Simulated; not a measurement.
Calculated with an electronic-structure code (gas phase, PBE0-D4/def2-TZVP geometries, no zero-point term in ΔE). CCSD(T)/CBS is the MP2 limit (def2-TZVPP, def2-QZVPP) plus CCSD(T) − MP2 in def2-TZVPP, frozen cores. Functionals use def2-TZVPP. B3LYP here is the variant with VWN-RPA as its local correlation; programs differ in this. One conformer a species, not always the lowest.

Consider the cleavage of the B–Si bond: `B[SiH](S)[SiH2]C` + `C=C[SiH2]N` → `BN[SiH2]C=C` + `C[SiH2][SiH2]S`.

```
             level  ΔE (kJ/mol)  difference from CCSD(T)/CBS
            PBE-D4       -150.2                          8.5
         r2SCAN-D4       -154.6                          4.1
            r2SCAN       -155.3                          3.4
             B3LYP       -163.1                         -4.4
    MP2/def2-TZVPP       -165.5                         -6.8
SCS-MP2/def2-TZVPP       -166.2                         -7.5
   CCSD/def2-TZVPP       -160.8                         -2.1
     HF/def2-QZVPP       -167.2                         -8.5
    MP2/def2-QZVPP       -164.5                         -5.8
      HF/CBS(def2)       -167.2                         -8.5
       CCSD(T)/CBS       -158.7                            0
```

Largest T1 diagnostic among the species: 0.013.

The D4 term adds +3.7 kJ/mol with B3LYP and +2.2 kJ/mol with PBE0; it sums over pairs of atoms, weighted by their polarisabilities, and B3LYP, whose exchange is more repulsive, gets the larger term.

CCSD(T)/CBS has its own doubt, a few kJ/mol and more with outer-core shells, so smaller differences from it don't rank the levels.

Wall-clock times of runs on species here (11 to 14 atoms): PBE-D4/def2-TZVPP single point (4 runs), 2.9 to 6 s each; r2SCAN-D4/def2-TZVPP single point (4 runs), 6 to 12 s each; PBE0-D4/def2-TZVP relaxation (4 runs), 31 to 64 s each; PBE0-D4/def2-TZVP vibrational analysis (3 runs), 2.6 to 5.3 min each. They ran on 2 to 4 threads of Arm Neoverse V1 (where recorded). Some hosts were shared, so the times are rough. The program was a development build.
